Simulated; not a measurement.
Two isomers of C2H9FSi2: A = `F[SiH2]CC[SiH3]`, B = `C[SiH2][SiH](C)F`.

Program: an electronic-structure code. Geometries: PBE0-D4/def2-TZVP. ΔE: electronic, gas phase. CCSD(T)/CBS adds triple-zeta CCSD(T) − MP2 to the extrapolated MP2 energy (def2 sets, frozen cores). Functionals use def2-TZVPP. B3LYP here is the variant with VWN-RPA as its local correlation; programs differ in this. Each species was taken in one conformer, which may not be the lowest.

A:

Z-matrix (Å, degrees):
```
Si
C 1 1.863
F 1 1.605 2 108.8
H 1 1.484 2 112.6 3 118.7
H 1 1.485 2 110.5 3 -118.1
C 2 1.534 1 116.0 3 -52.2
H 2 1.098 1 107.0 3 -176.4
H 2 1.097 1 106.8 3 70.9
Si 6 1.881 2 115.9 1 -67.9
H 6 1.095 2 110.3 1 55.2
H 6 1.096 2 109.8 1 171.3
H 9 1.487 6 109.6 2 -171.5
H 9 1.487 6 111.7 2 68.2
H 9 1.489 6 109.9 2 -51.9
```

B:

```xyz
14

C    -0.125    2.240   -1.238
Si    0.570    0.529   -0.903
Si   -0.482   -0.506    0.921
C     0.095   -2.251    1.213
F    -2.071   -0.532    0.639
H    -1.194    2.184   -1.451
H     0.014    2.890   -0.371
H     0.371    2.701   -2.094
H     2.029    0.611   -0.598
H     0.421   -0.337   -2.109
H    -0.291    0.301    2.160
H    -0.443   -2.703    2.049
H    -0.055   -2.871    0.327
H     1.162   -2.256    1.453
```

(1) Which isomer does CCSD(T)/CBS put lower? Give the gap. (An estimate is asked.)

(2) Give E(B) − E(A) in kcal/mol with ωB97M-V, PBE-D4, r2SCAN-D4, BLYP-D4, B3LYP-D4, B2PLYP, LDA (SPW92). (Best estimate.)

(3) Does the order hold for the free energy at 298.15 K (harmonic terms from PBE0-D4)? (Estimate.)

Largest T1 diagnostic: 0.011.

## Answers

(1) The calculation gave: B, by 13.4 kcal/mol.

(2) The program gave: ωB97M-V -12.8, PBE-D4 -16.6, r2SCAN-D4 -15.8, BLYP-D4 -14.5, B3LYP-D4 -14.1, B2PLYP -13.9, LDA (SPW92) -15.0. None reverses the order clearly.

(3) The calculation gave: Yes: G(B) − G(A) = -12.4 kcal/mol, for one conformer each. Modes under 60 cm⁻¹, often nearly free rotors, make the harmonic entropy too high.

From BLYP to BHLYP (50 % exact exchange), in def2-TZVPP and without D4, E(B) − E(A) moves by +2.3 kcal/mol. At CCSD(T), def2-SVP lies +3.7 kcal/mol from the extrapolated value and def2-TZVPP +0.5 kcal/mol.

Wall-clock times of runs on species here (14 atoms): BLYP-D4/def2-TZVPP single point (2 runs), 1.1 to 1.2 s each; PBE0-D4/def2-TZVPP single point (2 runs), 1.6 to 1.9 s each; B3LYP-D4/def2-TZVPP single point (2 runs), 2.5 to 3.1 s each; B97M-V/def2-TZVPP single point (2 runs), 3.7 to 4.7 s each; PBE0-D4/def2-TZVP relaxation (2 runs), 13 to 16 s each; CCSD(T)/def2-TZVPP single point (2 runs), 2.9 to 4.3 min each. They ran on 4 threads of AMD EPYC 9R45. The hosts were shared, and the program was a development build.
